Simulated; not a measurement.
acetone (C$_{3}$H$_{6}$O), singlet, at a GFN2-xTB geometry. Base run: PBE/cc-pVDZ.

Here is a job for the program.
Input:
```yaml
crystal:
  periodic: [false, false, false]
  atoms:
    - {symbol: O, position_ang: [-0.00202356, 0.00502782, 1.40163302]}
    - {symbol: C, position_ang: [-0.00028613, 0.00071094, 0.19819253]}
    - {symbol: C, position_ang: [-0.00598572, 1.26596943, -0.62421820]}
    - {symbol: C, position_ang: [0.00777494, -1.27041500, -0.61510003]}
    - {symbol: H, position_ang: [0.00018810, 2.13672408, 0.02569315]}
    - {symbol: H, position_ang: [-0.00028442, -2.13648476, 0.04102096]}
    - {symbol: H, position_ang: [-0.89240581, 1.29081337, -1.25420279]}
    - {symbol: H, position_ang: [0.86770223, 1.28962202, -1.27163889]}
    - {symbol: H, position_ang: [0.89601009, -1.29976872, -1.24232811]}
    - {symbol: H, position_ang: [-0.86404026, -1.29872071, -1.26485435]}
basis:
  gaussian:
    orbitals: cc-pVDZ
hamiltonian:
  xc: pbe
```

Each row names what was changed in the base input (with any setting that the change needs).

```tsv
change	ΔE vs base (mEh)
base	0.000
point_charge = charge:-1.0 position_ang:-1.4452, -4.9051, 0.4519	-4.385
nuclear_model = gaussian	0.023
lower_state_search = light	0.000
final_grid = 4, 8, 17	…
final_grid = 10, 20, 41	0.000
final_grid = 14, 28, 59	-0.001
point_charge = charge:0.5 position_ang:-3.9763, 2.8974, 1.1966	-1.031
lower_state_search = full	0.000
accuracy = high	0.001
fitting.mean_field = def2-universal-JKFIT	…
```

Q: Complete the blanks.

A: 
- final_grid = 4, 8, 17, ΔE vs base (mEh): 0.130
- fitting.mean_field = def2-universal-JKFIT, ΔE vs base (mEh): -0.094
